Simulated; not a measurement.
A set of 12 reactions (silylene loss), with CCSD(T)/CBS values in kJ/mol:

| reaction | ΔE |
| --- | --- |
| `C[BH][GeH2][SiH3]` → `C[BH][GeH3]` + `[SiH2]` | 261.8 |
| `F[Si@H]1[O][Ge@H]1[SiH3]` → `F[SiH]1[O][GeH2]1` + `[SiH2]` | 262.5 |
| `[SiH3]B1C[SiH]1[SiH3]` → `[SiH3]B1C[SiH2]1` + `[SiH2]` | 248.9 |
| `F[SiH]([SiH3])Cl` → `F[SiH2]Cl` + `[SiH2]` | 229.9 |
| `[SiH3][O][Cd][Cl]` → `[OH][Cd][Cl]` + `[SiH2]` | 340.8 |
| `[SiH3][SiH]1NCS1` → `C1N[SiH2]S1` + `[SiH2]` | 234.5 |
| `OCO[SiH3]` → `OCO` + `[SiH2]` | 309.9 |
| `C=N/C=N/[SiH3]` → `C=NC=N` + `[SiH2]` | 273.7 |
| `O[Si]([SiH3])(Cl)Br` → `O[SiH](Cl)Br` + `[SiH2]` | 237.0 |
| `[SiH3][NH][SnH2][SiH3]` → `[SiH3][NH][SnH3]` + `[SiH2]` | 268.4 |
| `[SiH3][SnH2][Cl]` → `[Cl][SnH3]` + `[SiH2]` | 269.6 |
| `OB(F)[SiH2][SiH3]` → `OB(F)[SiH3]` + `[SiH2]` | 245.2 |

Isolated molecules relaxed with PBE0-D4/def2-TZVP; ΔE leaves out vibrations. CCSD(T)/CBS is the MP2 limit (def2-TZVPP, def2-QZVPP) plus CCSD(T) − MP2 in def2-TZVPP, frozen cores. This one scheme is used for every species. Functionals use def2-TZVPP. B3LYP here is the variant with VWN-RPA as its local correlation; programs differ in this. Elements past krypton have def2 core potentials. For Br, Cd, Ge, Sn outer-core shells are correlated without core-valence functions, which leaves a few kJ/mol of doubt a bond. Scalar relativity is left out up to krypton. One conformer a species, not always the lowest.

Question: Give the mean, mean absolute and largest difference (level minus CCSD(T)/CBS, kJ/mol) for: r2SCAN-D4, PBE0-D4, ωB97X-V, B2PLYP, PBE, B3LYP, HF/def2-TZVPP, MP2/def2-TZVPP, SCS-MP2/def2-TZVPP, CCSD(T)/def2-TZVPP, SCS-MP2/def2-QZVPP, HF/CBS(def2), MP2/CBS(def2), CCSD/CBS(def2). (An estimate is asked.)

Answer: the program gave:
| level | mean | mean absolute | largest |
| --- | --- | --- | --- |
| r2SCAN-D4 | 21.9 | 21.9 | 25.4 |
| PBE0-D4 | 15.0 | 15.0 | 21.6 |
| ωB97X-V | 9.4 | 9.4 | 13.0 |
| B2PLYP | -5.6 | 5.6 | -10.5 |
| PBE | 0.2 | 7.3 | -19.9 |
| B3LYP | -16.0 | 16.0 | -21.3 |
| HF/def2-TZVPP | -22.1 | 23.4 | -33.5 |
| MP2/def2-TZVPP | 10.6 | 10.6 | 18.4 |
| SCS-MP2/def2-TZVPP | -2.0 | 6.0 | 11.0 |
| CCSD(T)/def2-TZVPP | -7.7 | 7.7 | -12.1 |
| SCS-MP2/def2-QZVPP | 2.7 | 3.6 | 13.1 |
| HF/CBS(def2) | -21.6 | 23.1 | -33.0 |
| MP2/CBS(def2) | 18.3 | 18.3 | 25.7 |
| CCSD/CBS(def2) | -4.9 | 4.9 | -6.4 |

The largest T1 diagnostic in the set is 0.015, for `[OH][Cd][Cl]` (customary mark 0.02).

CCSD(T)/CBS is a level of theory with its own doubt, and the functionals carry their triple-zeta basis error, so these figures describe this set and don't rank the functionals.

Wall-clock times of runs on species here (3 to 14 atoms): CCSD(T)/def2-QZVPP single point (3 runs), 2.1 to 14 s each on 2 threads, plus one NVIDIA H100 GPU for 2 of the runs; PBE0-D4/def2-TZVPP single point (25 runs), 0.25 to 13 s each on 2 to 4 threads; wB97X-V/def2-TZVPP single point (25 runs), 0.7 to 22 s each on 2 to 4 threads; MP2/def2-QZVPP single point (22 runs), 4.4 to 58 s each on 2 to 4 threads; CCSD(T)/def2-TZVPP single point (25 runs), 0.35 s to 13 min each on 2 to 4 threads; PBE0-D4/def2-TZVP vibrational analysis (17 runs), 0.9 s to 4.7 min each on 2 to 4 threads. They ran on various AMD EPYC, Arm Neoverse and Intel Xeon processors (where recorded). Some hosts and some GPUs were shared, so the times are rough. The program was a development build.
